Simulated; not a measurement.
Results of a calculation; reference values are marked as such.
Species: Db9+. Configuration: [Rn] 5f10.

Code: a radial shooting solver on a logarithmic mesh with Libxc functionals. Model: scalar-relativistic Kohn-Sham, PBE, spin-polarised, spherical densities, finite nucleus; open shells are filled with parallel spins first (spin-orbit coupling, left out, can overturn this in heavy ions); Fermi nuclear charge, rms radius 5.96 fm (estimated from 0.836 A^(1/3) + 0.57 fm).

Energy parts (eV):
total: -1072840.93
kinetic: 1350508.26
electron-nucleus: -2782792.17
Hartree: 375697.38
exchange-correlation: -16254.40

Orbitals (lengths in bohr, moments of r in powers of bohr; <r^-3> diverges for s and p1/2; r(90%) holds 90 % of the orbital's charge):
orbital	occ.	eigenvalue (eV)	<r^-3>	r(90%)	<r^2>
1s down	1	-161779.5	-	0.0208	0.0001756
1s up	1	-161779.5	-	0.0208	0.0001756
2s up	1	-32051.67	-	0.0730	0.002575
2s down	1	-32051.64	-	0.0730	0.002575
2p up	3	-25155.32	85350	0.0743	0.002515
2p down	3	-25155.28	85350	0.0743	0.002515
3s up	1	-8538.850	-	0.177	0.01660
3s down	1	-8537.965	-	0.177	0.01660
3p up	3	-6678.498	21840	0.192	0.01901
3p down	3	-6677.531	21840	0.192	0.01900
3d up	5	-5387.851	2102	0.181	0.01607
3d down	5	-5387.076	2102	0.181	0.01606
4s up	1	-2452.036	-	0.367	0.07464
4s down	1	-2451.479	-	0.367	0.07465
4p up	3	-1847.751	6154	0.408	0.09118
4p down	3	-1847.299	6152	0.408	0.09117
4d up	5	-1355.808	553.3	0.431	0.09833
4d down	5	-1355.290	553.2	0.431	0.09829
4f up	7	-875.2563	129.1	0.428	0.09087
4f down	7	-874.4164	129.1	0.428	0.09082
5s up	1	-702.2879	-	0.723	0.2956
5s down	1	-699.8125	-	0.722	0.2949
5p up	3	-504.4726	1676	0.829	0.3851
5p down	3	-501.4190	1683	0.829	0.3843
5d up	5	-329.7641	131.4	0.957	0.4991
5d down	5	-326.4493	131.8	0.957	0.4990
6s up	1	-218.7965	-	1.46	1.213
6s down	1	-216.4287	-	1.47	1.224
5f up	7	-166.4229	21.29	1.22	0.7664
5f down	3	-163.2439	21.19	1.23	0.7745
6p up	3	-162.8647	372.2	1.74	1.714
6p down	3	-161.2413	364.6	1.75	1.734

The highest occupied level is 6p down at -161.24 eV. The density falls to 0.001 e/bohr^3 at r = 2.59 bohr. The spin density at the nucleus is -25.2 e/bohr^3 (1s 0.1, 2s -6.7, 3s -45.8, 4s 42.2, 5s -120.8, 6s 105.9). Spin moment in Bohr magnetons: 4. For comparison, the ionisation energy in NIST's Atomic Spectra Database is 172 eV (theoretical). In exact Kohn-Sham theory the highest level is minus the ionisation energy, but local and semilocal functionals leave it too shallow, through self-interaction and a potential that decays too fast; potentials with the right tail come closer. Summed over all electrons, <r^2> = 31.64 bohr^2, which gives a Langevin (diamagnetic) susceptibility term of -25.1 x 10^-6 cm^3/mol. The electron density at the nucleus is 2.137e+07 e/bohr^3 (large components only).

Run time: the calculation behind this needed 0.31 s on one thread (processor not recorded).
